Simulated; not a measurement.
Values are calculated unless marked as measured or tabulated.
Question: All-electron atom: Md3+ in [Rn] 5f10 7s2 (not the ground configuration). Code: a radial shooting solver on a logarithmic mesh with Libxc functionals. Model: scalar-relativistic Kohn-Sham, r2SCAN, spin-polarised, spherical densities, finite nucleus; open shells are filled with parallel spins first (spin-orbit coupling, left out, can overturn this in heavy ions); meta-GGA in the generalised Kohn-Sham scheme; Fermi nuclear charge, rms radius 5.89 fm (estimated from 0.836 A^(1/3) + 0.57 fm). Some entries of the table are withheld. Estimate them.

orbital,occ.,eigenvalue (eV),<r> (bohr),<1/r> (bohr^-1)
1s down,1,-146412.5,0.01181,146.7
1s up,1,-146412.5,0.01181,146.7
2s up,1,-28487.98,0.04949,34.68
2s down,1,-28487.97,0.04949,34.68
2p up,3,-22796.42,0.04751,27.27
2p down,3,-22796.40,0.04751,27.27
3s up,1,-7453.697,0.1280,12.65
3s down,1,-7452.723,0.1280,12.66
3p up,3,-5902.512,0.1346,10.61
3p down,3,-5901.464,0.1345,10.61
3d up,5,-4743.508,0.1232,9.710
3d down,5,-4742.701,0.1231,9.710
4s up,1,-2041.828,0.2746,5.543
4s down,1,-2041.397,0.2747,5.541
4p up,3,-1535.763,0.2999,4.748
4p down,3,-1535.518,0.2999,4.747
4d up,5,-1091.891,0.3100,4.277
4d down,5,-1091.558,0.3100,4.276
4f up,7,-646.8692,0.2995,3.933
4f down,7,-646.0861,0.2995,3.932
5s up,1,-509.9260,0.5579,2.555
5s down,1,-507.3833,0.5566,2.564
5p up,3,-348.1867,0.6320,2.172
5p down,3,-344.7310,0.6306,2.179
5d up,5,-194.6063,0.7247,1.838
5d down,5,-190.6448,0.7240,1.842
6s up,1,-107.0640,1.187,1.127
6s down,1,-104.3669,1.197,1.114
6p up,3,-65.7019,1.453,0.8944
6p down,3,-64.0242,1.471,0.8810
5f up,7,-52.3108,0.9676,(1)
5f down,3,-48.6502,0.9814,(2)
7s up,1,-29.1031,2.716,0.4669
7s down,1,-28.7282,2.746,0.4621

Answer: 
(1) 5f up <1/r> (bohr^-1): 1.351
(2) 5f down <1/r> (bohr^-1): 1.338

Run time: the calculation behind this took 0.34 s of wall time on one thread (processor not recorded).
